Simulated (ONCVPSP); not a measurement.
**Pseudopotential generation for osmium (Os): ONCV, PBE, scalar-relativistic.**

```json
{
  "Element": "Os",
  "Generator": "ONCVPSP 4.0.1",
  "Type": "optimised norm-conserving Vanderbilt (ONCV)",
  "Functional": "PBE",
  "Relativity": "scalar-relativistic",
  "Frozen core": "[Kr] 4d10 4f14",
  "Valence charge": "16",
  "Reference configuration": "5s2 5p6 5d6 6s1 (charge +1)",
  "Partial waves": "5s+6s: rc 1.85 bohr, ncon 3, nbas 6, qcut 8.2 1/bohr, 2 projectors; 5p: rc 1.25 bohr, ncon 4, nbas 9, qcut 7.6 1/bohr, 2 projectors, debl 1.5 Ha; 5d: rc 2.15 bohr, ncon 3, nbas 8, qcut 8.9 1/bohr, 2 projectors, debl 3.2 Ha",
  "Local potential": "polynomial inside 1.00 bohr (lpopt 1, dvloc0 4 Ha)",
  "Core correction": "Teter function, fcfact 1.75, rcfact 1.55"
}
```

In the p channel the program set the typed energies aside and used -2.165, 0.250 Ha.

What the tests gave:

```
Cutoffs needed             : 31 Ha and 157 Ha (the cutoffs (Ha) at which the residual kinetic energy of the hardest occupied pseudo-wave falls to 1 and 0.1 mHa per electron)
Ghost test                 : no bound ghost flagged; GHOST(+) flagged for s at 153.5 eV
Largest excitation error   : -13 meV (all-electron minus pseudo) for 5s2 5p6 5d5 6s0, out of 4 test configurations
rms error of d²Exc/dni dnj : 7.17 mHa without and 1.34 mHa with the model core
```

Generation and tests took about 5.7 s on one core of a shared server CPU.
